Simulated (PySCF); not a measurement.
A side-by-side comparison of computed properties.

First species: C3H11B2Cl2N.
Atom-mapped SMILES: `[BH3-:1][N+:2]([CH3:3])([CH3:4])[CH2:5][B:6]([Cl:7])[Cl:8]` (hydrogens: H9, H10, H11 on B1; H12, H13, H14 on C3; H15, H16, H17 on C4; H18, H19 on C5)

Structure used (PBE0-D3(BJ)/def2-SVP), in Å, numbered top down from 1:
```
atom  x, y, z in Å
B1    -0.3794    1.1927   -0.6549
N2    -0.3816   -0.2728   -0.0333
C3    -1.1876   -1.2055   -0.8362
C4    -0.8726   -0.2650    1.3597
C5     1.0858   -0.5629   -0.0876
B6     1.7566    0.8908    0.1150
Cl7    2.1172    1.3761    1.8393
Cl8    3.0408    1.3498   -1.0648
H9    -0.2167    1.1380   -1.8522
H10   -1.2768    1.8929   -0.2348
H11    0.6913    1.7636   -0.1580
H12   -1.1234   -2.2184   -0.4115
H13   -0.8153   -1.2091   -1.8672
H14   -2.2350   -0.8736   -0.8354
H15   -0.8005   -1.2786    1.7830
H16   -0.2602    0.4206    1.9567
H17   -1.9167    0.0719    1.3675
H18    1.3101   -0.9350   -1.0961
H19    1.3614   -1.3362    0.6461
```

Second species: SnEtH3, C₂H₈Sn.
Structure used (PBE0-D3(BJ)/def2-SVP), in Å, numbered top down from 1:
```xyz
11
C2H8Sn angstrom
Sn    -0.3087   -0.4274   -1.5345
C     -0.2850   -0.4102    0.6287
C      0.5237    0.7355    1.2207
H      0.1091   -1.3863    0.9539
H     -1.3347   -0.3699    0.9610
H      0.5098    0.7127    2.3232
H      1.5798    0.6961    0.9095
H      0.1312    1.7180    0.9132
H      1.3030   -0.4375   -2.1280
H     -1.0972    0.9813   -2.1207
H     -1.1310   -1.8126   -2.1269
```

Levels: wB97X-D/def2-SVPD for dipole moment, HOMO energy, LUMO energy, HOMO–LUMO gap and static isotropic polarisability; TDDFT wB97X-D/def2-SVPD for lowest singlet excitation; TDA wB97X-D/def2-SVPD for lowest triplet excitation (Tamm–Dancoff); ΔSCF wB97X-D/def2-SVPD for vertical ionisation energy; PBE0-D3(BJ)/def2-SVP for rotational constant A and rotational constant C. Geometries: PBE0-D3(BJ)/def2-SVP. All species are isolated and taken at one optimised geometry (atoms past krypton carry core potentials, spin–orbit coupling is left out); the electronic structure was computed with PySCF and density fitting.

The conformers computed, where there is a choice (atom-mapped SMILES and torsion angles):
- `[BH3-:1][N+:2]([CH3:3])([CH3:4])[CH2:5][B:6]([Cl:7])[Cl:8]`: B1–N2–C5–B6 32°, N2–C5–B6–Cl7 90°

Values for the first species:

| Property | Result |
| --- | --- |
| Dipole moment | 6.73 D |
| HOMO energy | -9.95 eV |
| LUMO energy | 1.50 eV |
| HOMO–LUMO gap | 11.45 eV |
| Lowest singlet excitation | 7.10 eV |
| Lowest triplet excitation (Tamm–Dancoff) | 6.54 eV |
| Static isotropic polarisability | 101.7 au |
| Vertical ionisation energy | 10.12 eV |
| Rotational constant A | 1.934 GHz |
| Rotational constant C | 0.739 GHz |

(1) Estimate the same properties for the second species, and the change in each.

Answers

(1) 
```
                                property      first      second  second less first
                           dipole moment     6.73 D      0.91 D            -5.82 D
                             HOMO energy   -9.95 eV    -9.64 eV           +0.31 eV
                             LUMO energy    1.50 eV     1.64 eV           +0.14 eV
                           HOMO–LUMO gap   11.45 eV    11.28 eV           -0.17 eV
               lowest singlet excitation    7.10 eV     7.27 eV           +0.17 eV
lowest triplet excitation (Tamm–Dancoff)    6.54 eV     6.65 eV           +0.11 eV
         static isotropic polarisability   101.7 au     69.1 au           -32.6 au
              vertical ionisation energy   10.12 eV     9.88 eV           -0.24 eV
                   rotational constant A  1.934 GHz  20.545 GHz        +18.611 GHz
                   rotational constant C  0.739 GHz   2.650 GHz         +1.911 GHz
```

On the first: No computed singlet falls in the visible range (750 to 380 nm, 1.65 to 3.26 eV); S1 lies 3.84 eV above its blue end. The ΔSCF ionisation energy exceeds −ε(HOMO) by 0.17 eV with wB97X-D.

On the second: The principal polarisabilities are 62.5, 64.9 and 79.8 au; their mean is the isotropic value. The polarisability is 10.24 Å³ as a volume (1 au = 0.148185 Å³). Atoms past krypton carry effective core potentials; spin–orbit coupling is left out.

Wall time of the runs with 11 to 19 atoms in the input: PBE0-D3(BJ)/def2-SVP geometry optimisation (2 runs), 22 s to 9 min each; TDDFT wB97X-D/def2-SVPD (2 runs), 92 s to 17 min each. They ran on one thread of Intel Xeon at 2.5 GHz (where recorded). This isn't a like-for-like benchmark. Some hosts were shared with other jobs.
